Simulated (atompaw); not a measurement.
## Cutoff test, samarium (Sm), PAW (atompaw)

* Element: samarium (Sm)
* Generator: atompaw 4.2.0.5
* Type: PAW
* Functional: PBE
* Relativity: non-relativistic
* Frozen core: [Kr]
* Valence charge: 26
* Reference configuration: 4d10 4f6 5s2 5p6 5d0 6s1 6p0 (charge +1)
* Partial waves: 5s (bound); 6s (bound); 5p (bound); 6p (bound, empty); 4d (bound); 5d (bound, empty); 4f (bound); 4f channel at 0.05 Ry
* Local potential: troulliermartins scheme with l = 4 at 0 Ry, radius 2.50 bohr
* Core correction: smooth core density matched at 2.70 bohr
* Augmentation charge: besselshape compensation charge, radius 2.60 bohr; PAW radius 3.00 bohr; waves and projectors: bloechl

The pseudo-atom Hamiltonian at the reference potential is diagonalised in spherical Bessel functions j_l(qr) that vanish at 20 bohr, with q² up to the cutoff. All-electron valence levels (Ry): 5s -3.2471, 6s -0.5839, 5p -2.0996, 6p -0.3917, 4d -10.0738, 5d -0.5672, 4f -0.8549.

Problem. How do the lowest levels (Ry) of each channel move with the cutoff, and are there ghosts?

Solution.

```tsv
cutoff (Ry)	s #1	s #2	p #1	p #2	p #3	d #1	d #2	d #3	f #1	Σ f·Δε (mRy)
8	-3.2036	-0.5823	-1.8697	-0.3735	-0.1270	-9.8272	-0.2533	-0.0813	-0.6036	5442.2
12	-3.2418	-0.5835	-2.0572	-0.3882	-0.1318	-9.9664	-0.2785	-0.0922	-0.7672	1865.4
21	-3.2446	-0.5836	-2.0989	-0.3916	-0.1330	-10.0573	-0.4131	-0.1355	-0.8401	263.6
30	-3.2468	-0.5838	-2.0993	-0.3917	-0.1330	-10.0712	-0.5318	-0.1576	-0.8536	36.6
45	-3.2471	-0.5839	-2.0996	-0.3917	-0.1330	-10.0737	-0.5667	-0.1624	-0.8549	0.5
55	-3.2471	-0.5839	-2.0996	-0.3917	-0.1330	-10.0738	-0.5672	-0.1625	-0.8549	0.0
400	-3.2471	-0.5839	-2.0996	-0.3917	-0.1330	-10.0738	-0.5672	-0.1625	-0.8549	0.0
```

Result: no extra level below or beside the all-electron valence levels (s, p, d, f tested); 10 mRy is reached at 35 Ry and 1 mRy at 45 Ry.

Cost: the atompaw run behind this needed 2 s (wall time) on one thread of Intel Xeon Platinum 8375C. Launch command: `atompaw < Sm.input > Sm.log`. The machine was shared with other jobs, which can slow a run.
